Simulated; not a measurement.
All-electron atom: Ac50+ in [Kr] 4d3.

Calculated with a radial shooting solver on a logarithmic mesh with Libxc functionals: scalar-relativistic Kohn-Sham, PBE, spin-unpolarised, spherical densities, point nucleus.

Energy parts (hartree):
part                       energy
total                 -23902.3945
kinetic                28058.1283
electron-nucleus      -56372.1473
Hartree                 4751.8982
exchange-correlation    -340.2738

Orbitals (lengths in bohr, moments of r in powers of bohr; r(max) is where P^2 peaks; r(90%) holds 90 % of the orbital's charge):
| orbital | occ. | eigenvalue (hartree) | <1/r> | r(90%) | <r^2> | r(max) |
|---|---|---|---|---|---|---|
| 1s | 2 | -4031.137 | 116.0 | 0.0264 | 0.0002867 | 0.008603 |
| 2s | 2 | -820.9786 | 27.32 | 0.0938 | 0.004298 | 0.05074 |
| 2p | 6 | -704.2442 | 23.17 | 0.0908 | 0.003784 | 0.04302 |
| 3s | 2 | -272.4053 | 10.21 | 0.225 | 0.02696 | 0.1427 |
| 3p | 6 | -239.5058 | 9.043 | 0.233 | 0.02835 | 0.1444 |
| 3d | 10 | -210.4537 | 8.418 | 0.218 | 0.02332 | 0.1176 |
| 4s | 2 | -125.5560 | 4.885 | 0.438 | 0.1079 | 0.3044 |
| 4p | 6 | -113.5012 | 4.435 | 0.461 | 0.1183 | 0.3184 |
| 4d | 3 | -101.9860 | 4.138 | 0.467 | 0.1178 | 0.3125 |

The highest occupied level is 4d at -2775.2 eV. The density falls to 0.001 e/bohr^3 at r = 0.87 bohr. Summed over all electrons, <r^2> = 1.768 bohr^2, which gives a Langevin (diamagnetic) susceptibility term of -1.4 x 10^-6 cm^3/mol.

Run time: the calculation behind this took 0.12 s of wall time on one thread (processor not recorded).
